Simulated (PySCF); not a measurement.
PySCF was given this input for the acetonitrile adduct of BFCl₂, with the B–F bond stretched to 1.4 times its relaxed length:
```python
from pyscf import gto, scf, mcscf, mrpt
import numpy

mol = gto.M(
    atom='''
B    -0.13841066   -0.07640765    0.77065541
F    -0.39956988    0.91601690    2.34748703
Cl    1.40529043   -1.06485352    0.76470873
Cl   -1.61990646   -1.01097017    0.22988858
C     0.52847452    1.73176430   -2.79208491
C     0.28487835    1.27654577   -1.47621030
N     0.08706148    0.91349783   -0.40432327
H    -0.35411500    1.54784128   -3.40633945
H     1.37933377    1.18730327   -3.20480947
H     0.75033595    2.79934766   -2.78292133
''',
    basis='sto-3g',
    verbose=4,
)

mf = scf.RHF(mol)
mf.kernel()
mc = mcscf.CASSCF(mf, 5, 6)
mc.fix_spin_(ss=0.0)
mc.kernel()
occ = numpy.linalg.eigvalsh(mc.fcisolver.make_rdm1(mc.ci, mc.ncas, mc.nelecas))[::-1]
ss = mc.fcisolver.spin_square(mc.ci, mc.ncas, mc.nelecas)[0]
print('natural occupations', occ.round(4), ' <S^2>', round(ss, 4))
e2 = mrpt.NEVPT(mc).kernel()
print('E(NEVPT2) = %.10f' % (mc.e_tot + e2))
```

Question: What total energy does CASSCF(6,5)+NEVPT2/STO-3G (PySCF) give?

Answer: -1162.1641 Eh

Question: What is the computed SCF-reference Mulliken (on the basis functions themselves) charges in atom order (CASSCF(6,5)+NEVPT2/STO-3G)?

Answer: B1 0.44, F2 -0.20, Cl3 -0.30, Cl4 -0.30, C5 -0.20, C6 0.30, N7 -0.17, H8 0.15, H9 0.15, H10 0.14

Question: Estimate the SCF-reference HOMO-LUMO gap that CASSCF(6,5)+NEVPT2/STO-3G returns for this input.

Answer: 13.23 eV

Question: Predict the nuclear repulsion energy from CASSCF(6,5)+NEVPT2/STO-3G.

Answer: 386.8107 Eh
